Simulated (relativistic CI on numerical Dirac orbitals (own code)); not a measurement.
## Sensitivity of the levels of Rg XCIII to α and to the nuclear radius

Calculated at this level of theory: Dirac-Coulomb-Breit CI, separate exchange-only KLI orbitals for each configuration, derivatives by finite differences, unscaled Slater integrals, QED left out (own radial code, finite nucleus).

Configurations in the expansion (outside the closed core [Ne]): 3s2.3p6.3d, 3s2.3p5.3d2, 3s2.3p4.3d3, 3s.3p6.3d2, 3p6.3d3, 3s.3p5.3d3, 3s2.3p6.4s, 3s2.3p6.4p. Levels of other configurations are missing.

With x = (α/α₀)² − 1 an excitation energy changes as ω = ω₀ + qx; K = 2q/ω₀ is the relative enhancement. Terms are leading LS components, so labels can repeat. The field-shift factor is F = δν/δ⟨r²⟩ for the transition from the lowest level.

Lowest level 3s2.3p6.3d 2D_3/2.

```tsv
Level	ω₀ (cm⁻¹)	q (cm⁻¹)	F (GHz/fm²)
3s2.3p5.3d2 4D°_3/2	3619597	459800	740
3s2.3p5.3d2 4D°_1/2	3695594	484200	751
3s2.3p5.3d2 4F°_5/2	3711639	443700	753
3s2.3p5.3d2 2G°_7/2	3716325	416700	758
3s2.3p6.3d 2D_5/2	4051302	4.259e+06	1040
3s2.3p5.3d2 2P°_3/2	4084422	500800	777
3s2.3p4.3d3 2D_3/2	7422815	960500	1610
3s2.3p4.3d3 4P_1/2	7501314	990600	1610
3s2.3p4.3d3 2F_7/2	7516170	924100	1630
3s2.3p4.3d3 2F_5/2	7520551	945500	1600
3s2.3p5.3d2 4D°_5/2	7575504	4.696e+06	1780
3s2.3p5.3d2 4G°_9/2	7611884	4.648e+06	1830
3s2.3p5.3d2 4F°_7/2	7674649	4.675e+06	1820
3s2.3p5.3d2 4D°_3/2	7739954	4.704e+06	1780
3s2.3p5.3d2 2H°_11/2	7744320	4.615e+06	1840
3s2.3p5.3d2 4P°_5/2	7754296	4.686e+06	1800
3s2.3p5.3d2 2G°_7/2	7776719	4.663e+06	1800
3s2.3p4.3d3 2D_3/2	7814673	990900	1580
3s2.3p5.3d2 2S°_1/2	7886643	4.712e+06	1770
3s2.3p5.3d2 2G°_7/2	7936720	4.683e+06	1800
3s2.3p5.3d2 4D°_5/2	7967631	4.71e+06	1810
3s2.3p5.3d2 2G°_9/2	7990897	4.663e+06	1810
3s2.3p5.3d2 4S°_3/2	8028007	4.733e+06	1800
```

At this charge energies of transitions that change n are usually good to better than 1 %, and those within a shell (Δn = 0) to a few per cent.

(1) Which transition from the lowest level has the largest |K|?

Answers

(1) 3s2.3p6.3d 2D_5/2 at 4051302 cm⁻¹, K = 2.1.
